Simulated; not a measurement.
C₆HCoO₄⁻, that is Co(CCH)(CO)4 with one electron more, relaxed as a doublet with UKS PBE-D4/def2-SVP, starting from the PBE-D4/def2-SVP geometry of the neutral singlet. Force threshold 0.03 eV/Å.

The highest occupied level of the relaxed charge -1 doublet lies above zero (up to 0.71 eV). By energy differences its removal costs 1.11 eV (each at its own geometry, to the charge 0 singlet, at PBE0-D4/def2-TZVP). The relaxation made no stability test and no search for a lower SCF solution. No other spin state of charge -1 was run.

Start:

| atom | x (Å) | y (Å) | z (Å) |
| --- | --- | --- | --- |
| Co1 | 0.089 | -0.514 | -0.088 |
| C2 | -0.231 | 1.329 | 0.227 |
| C3 | -0.439 | 2.523 | 0.432 |
| H4 | -0.621 | 3.574 | 0.612 |
| C5 | 0.391 | -2.243 | -0.383 |
| O6 | 0.586 | -3.364 | -0.574 |
| C7 | -1.534 | -0.451 | -0.867 |
| O8 | -2.576 | -0.347 | -1.351 |
| C9 | 0.184 | -0.591 | 1.710 |
| O10 | 0.233 | -0.577 | 2.862 |
| C11 | 1.512 | 0.103 | -1.005 |
| O12 | 2.405 | 0.559 | -1.576 |

(1) Estimate the energy that the relaxation releases and the steps that it takes.

(2) Does the start keep its bonding and symmetry?

(3) Predict the relaxed structure.

Answers

(1) 21.4 kcal/mol, in 23 steps; 32 s on 2 threads of AMD EPYC 7R13 on a shared host and a share (18 GiB) of an NVIDIA H100 80GB HBM3. The force fell under the threshold at step 20, but the optimiser went on. No frequencies were taken in this run, so the end may be a saddle point.

(2) By distances, no bond broke or formed. The bond that changes most is Co1–C5, from 1.78 to 2.00 Å (atoms count from 1). Point group C3v at the start, Cs at the end, both within 0.05 Å.

(3) 
```xyz
12

Co   -0.038   -0.474   -0.144
C    -0.266    1.430    0.242
C    -0.398    2.635    0.494
H    -0.517    3.688    0.711
C     0.341   -2.417   -0.460
O     1.197   -3.195   -0.232
C    -1.665   -0.381   -0.936
O    -2.711   -0.144   -1.400
C     0.088   -0.724    1.613
O     0.181   -0.768    2.778
C     1.420   -0.027   -1.057
O     2.370    0.377   -1.609
```
Bond lengths: 5 × C–Co 1.78 to 2.00 Å; 4 × C–O 1.17 to 1.18 Å; 1 × C–C 1.24 Å; 1 × C–H 1.08 Å.
